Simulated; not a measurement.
Bh+, configuration [Hg] 5f14 6p5 6d4 7s2 7d1 (not the ground configuration).

Calculated with a radial shooting solver on a logarithmic mesh with Libxc functionals: non-relativistic Kohn-Sham, LDA (Slater exchange, Perdew-Wang correlation), spin-polarised, spherical densities, point nucleus; open shells are filled with parallel spins first (spin-orbit coupling, left out, can overturn this in heavy ions); relativity is left out, which matters for an element this heavy.

Energy parts (eV):
total: -999343.51
kinetic: 999110.90
electron-nucleus: -2368855.85
Hartree: 385240.85
exchange-correlation: -14839.42

Orbitals (lengths in bohr, moments of r in powers of bohr; r(max) is where P^2 peaks):
[
 {"orbital": "1s up", "occ.": "1", "eigenvalue (eV)": "-137419.2", "r(max)": "0.009383"},
 {"orbital": "1s down", "occ.": "1", "eigenvalue (eV)": "-137419.1", "r(max)": "0.009383"},
 {"orbital": "2s up", "occ.": "1", "eigenvalue (eV)": "-24595.42", "r(max)": "0.05056"},
 {"orbital": "2s down", "occ.": "1", "eigenvalue (eV)": "-24595.24", "r(max)": "0.05056"},
 {"orbital": "2p up", "occ.": "3", "eigenvalue (eV)": "-23922.04", "r(max)": "0.03904"},
 {"orbital": "2p down", "occ.": "3", "eigenvalue (eV)": "-23921.86", "r(max)": "0.03904"},
 {"orbital": "3s up", "occ.": "1", "eigenvalue (eV)": "-6530.059", "r(max)": "0.1354"},
 {"orbital": "3s down", "occ.": "1", "eigenvalue (eV)": "-6529.955", "r(max)": "0.1354"},
 {"orbital": "3p up", "occ.": "3", "eigenvalue (eV)": "-6188.157", "r(max)": "0.1264"},
 {"orbital": "3p down", "occ.": "3", "eigenvalue (eV)": "-6188.052", "r(max)": "0.1264"},
 {"orbital": "3d up", "occ.": "5", "eigenvalue (eV)": "-5546.979", "r(max)": "0.09785"},
 {"orbital": "3d down", "occ.": "5", "eigenvalue (eV)": "-5546.845", "r(max)": "0.09785"},
 {"orbital": "4s up", "occ.": "1", "eigenvalue (eV)": "-1798.994", "r(max)": "0.2897"},
 {"orbital": "4s down", "occ.": "1", "eigenvalue (eV)": "-1798.827", "r(max)": "0.2897"},
 {"orbital": "4p up", "occ.": "3", "eigenvalue (eV)": "-1632.559", "r(max)": "0.2852"},
 {"orbital": "4p down", "occ.": "3", "eigenvalue (eV)": "-1632.385", "r(max)": "0.2852"},
 {"orbital": "4d up", "occ.": "5", "eigenvalue (eV)": "-1319.358", "r(max)": "0.2710"},
 {"orbital": "4d down", "occ.": "5", "eigenvalue (eV)": "-1319.170", "r(max)": "0.2710"},
 {"orbital": "4f up", "occ.": "7", "eigenvalue (eV)": "-878.5725", "r(max)": "0.2232"},
 {"orbital": "4f down", "occ.": "7", "eigenvalue (eV)": "-878.3978", "r(max)": "0.2232"},
 {"orbital": "5s up", "occ.": "1", "eigenvalue (eV)": "-429.4239", "r(max)": "0.5722"},
 {"orbital": "5s down", "occ.": "1", "eigenvalue (eV)": "-429.0766", "r(max)": "0.5723"},
 {"orbital": "5p up", "occ.": "3", "eigenvalue (eV)": "-358.5339", "r(max)": "0.5826"},
 {"orbital": "5p down", "occ.": "3", "eigenvalue (eV)": "-358.1718", "r(max)": "0.5827"},
 {"orbital": "5d up", "occ.": "5", "eigenvalue (eV)": "-230.5878", "r(max)": "0.6061"},
 {"orbital": "5d down", "occ.": "5", "eigenvalue (eV)": "-230.1587", "r(max)": "0.6061"},
 {"orbital": "5f up", "occ.": "7", "eigenvalue (eV)": "-71.3354", "r(max)": "0.6645"},
 {"orbital": "5f down", "occ.": "7", "eigenvalue (eV)": "-70.5412", "r(max)": "0.6638"},
 {"orbital": "6s up", "occ.": "1", "eigenvalue (eV)": "-79.0006", "r(max)": "1.187"},
 {"orbital": "6s down", "occ.": "1", "eigenvalue (eV)": "-76.3769", "r(max)": "1.181"},
 {"orbital": "6p up", "occ.": "3", "eigenvalue (eV)": "-57.0946", "r(max)": "1.272"},
 {"orbital": "6p down", "occ.": "2", "eigenvalue (eV)": "-54.2545", "r(max)": "1.265"},
 {"orbital": "6d up", "occ.": "4", "eigenvalue (eV)": "-23.6943", "r(max)": "1.548"},
 {"orbital": "6d down", "occ.": "0", "eigenvalue (eV)": "-20.8222", "r(max)": "1.546"},
 {"orbital": "7s up", "occ.": "1", "eigenvalue (eV)": "-15.2199", "r(max)": "2.741"},
 {"orbital": "7s down", "occ.": "1", "eigenvalue (eV)": "-13.9202", "r(max)": "2.812"},
 {"orbital": "7d up", "occ.": "1", "eigenvalue (eV)": "-4.5165", "r(max)": "4.890"},
 {"orbital": "7d down", "occ.": "0", "eigenvalue (eV)": "-3.9382", "r(max)": "5.079"}
]

The highest occupied level is 7d up at -4.516 eV. The configuration is held as typed, so some empty levels lie below it. The spin density at the nucleus is -1.092 e/bohr^3 (1s -0.217, 2s -0.048, 3s -0.109, 4s -0.070, 5s 0.038, 6s -3.681, 7s 2.996). Spin moment in Bohr magnetons: 6. The density falls to 0.001 e/bohr^3 at r = 5.17 bohr.

Cost: the calculation behind this needed 0.35 s of wall time on one thread (processor not recorded).
